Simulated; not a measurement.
Results of a calculation; reference values are marked as such.
Th I, 90 electrons, occupied as [Rn] 6d1 7s2 7p1 (not the ground configuration).

Code: a radial shooting solver on a logarithmic mesh with Libxc functionals. Model: non-relativistic Kohn-Sham, PBEsol, spin-unpolarised, spherical densities, point nucleus; relativity is left out, which matters for an element this heavy.

Energy parts (hartree):
| part | energy |
|---|---|
| total | -24358.3544 |
| kinetic | 24352.8666 |
| electron-nucleus | -57770.6754 |
| Hartree | 9473.7721 |
| exchange-correlation | -414.3177 |

Orbitals (lengths in bohr, moments of r in powers of bohr; <r^-3> diverges for s and p1/2):
| orbital | occ. | eigenvalue (hartree) | <r^-3> |
|---|---|---|---|
| 1s | 2 | -3525.759 | - |
| 2s | 2 | -608.6150 | - |
| 2p | 6 | -588.3748 | 26250 |
| 3s | 2 | -152.2233 | - |
| 3p | 6 | -142.3705 | 5909 |
| 3d | 10 | -123.9504 | 1072 |
| 4s | 2 | -37.95190 | - |
| 4p | 6 | -33.44998 | 1504 |
| 4d | 10 | -25.06778 | 249.1 |
| 4f | 14 | -13.49967 | 62.80 |
| 5s | 2 | -8.40123 | - |
| 5p | 6 | -6.69388 | 348.0 |
| 5d | 10 | -3.73325 | 47.33 |
| 6s | 2 | -1.43175 | - |
| 6p | 6 | -0.94098 | 60.90 |
| 6d | 1 | -0.24368 | 4.972 |
| 7s | 2 | -0.17293 | - |
| 7p | 1 | -0.08332 | 6.046 |

The highest occupied level is 7p at -2.267 eV. The electron density at the nucleus is 5.255e+05 e/bohr^3. The density falls to 0.001 e/bohr^3 at r = 5.93 bohr.

Timing: the run behind this took 0.2 s of wall time on one thread (processor not recorded).
